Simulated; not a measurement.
The numbers below are computed, except where a source is named.
All-electron atom: Rf4+ in [Rn] 5f12 6f2 (not the ground configuration). Level of theory: scalar-relativistic Kohn-Sham, PBE, spin-polarised, spherical densities, point nucleus; open shells are filled with parallel spins first (spin-orbit coupling, left out, can overturn this in heavy ions) (a radial shooting solver on a logarithmic mesh with Libxc functionals).

Local quantities along the radius. ELF = 1/(1 + alpha^2) is the electron localisation function; alpha = (tau - tau_W)/tau_unif compares the Pauli kinetic energy density with that of the uniform gas (summed over spins); -r V(r) is the screened charge that the Kohn-Sham potential of spin up presents (atomic units). tau is taken from the large components.

r (bohr)    ELF    alpha  -r V(r)
0.001455  0.999  0.02485    102.9
0.001708  0.999  0.02883    102.7
0.002004  0.999  0.03399    102.4
0.002352  0.998  0.04083    102.1
0.00276   0.998  0.05011    101.8
0.003213  0.996  0.06225    101.5
0.00377   0.994  0.08035    101.0
0.004424  0.989   0.1069    100.5
0.005192  0.979   0.1470    99.96
0.006044  0.960   0.2053    99.34
0.007093  0.917   0.3011    98.60
0.008324  0.830   0.4519    97.75
0.009768  0.684   0.6794    96.79
0.01146   0.509   0.9823    95.69
0.01334   0.383    1.270    94.52
0.01566   0.334    1.414    93.12
0.01838   0.375    1.292    91.57
0.02157   0.493    1.014    89.84
0.02511   0.628   0.7704    88.00
0.02946   0.725   0.6163    85.86
0.03457   0.751   0.5765    83.47
0.04057   0.695   0.6624    80.83
0.04761   0.549   0.9063    77.95
0.05543   0.396    1.234    74.96
0.06505   0.352    1.356    71.58
0.07633   0.462    1.079    67.99
0.08958   0.627   0.7717    64.18
0.1043    0.699   0.6568    60.34
0.1224    0.635   0.7583    56.12
0.1436    0.437    1.135    51.73
0.1685    0.326    1.437    47.25
0.1978    0.454    1.096    42.81
0.2302    0.645   0.7413    38.62
0.2702    0.709   0.6405    34.31
0.3171    0.606   0.8070    30.20
0.3721    0.370    1.304    26.34
0.4332    0.301    1.525    22.91
0.5083    0.490    1.020    19.65
0.5965    0.635   0.7585    16.60
0.7       0.605   0.8081    13.86
0.8215    0.510   0.9799    11.53
0.9564    0.464    1.076    9.744
1.122     0.492    1.016    8.302
1.317     0.532   0.9377    7.227
1.546     0.484    1.033    6.428
1.799     0.288    1.573    5.862
2.111     0.084    3.296    5.432
2.478     0.041    4.838    5.115
2.908     0.051    4.304    5.081
3.412     0.058    4.043    4.982
3.972     0.045    4.600    4.777
4.662     0.024    6.418    4.588
5.471     0.008    11.00    4.519
6.42      0.002    23.92    4.449
7.474     0.000    65.58    4.304
8.77      0.000    264.1    4.157

On this mesh the ELF has minima near r = 0.016, 0.065, 0.17, 0.43, 0.96 bohr, which separate the shells, and maxima near 0.035 (0.75), 0.10 (0.70), 0.27 (0.71), 0.60 (0.63), 1.3 (0.53).

Self-consistent cycle (total energy in hartree, residual of the potential): 1: -38476.17311, 3e+01; 2: -38513.07860, 2e+01; 3: -38519.33705, 2e+00; 4: -38518.33830, 1e+00; 5: -38518.49131, 3e-01; 6: -38518.51715, 5e-02; 7: -38518.51895, 5e-03; 8: -38518.51894, 3e-03; 9: -38518.51895, 3e-04; 10: -38518.51895, 1e-04; 11: -38518.51895, 9e-06; 12: -38518.51895, 1e-05; 13: -38518.51895, 4e-08; 14: -38518.51895, 1e-08.

The run behind this needed 0.4 s of wall time on one thread (processor not recorded).
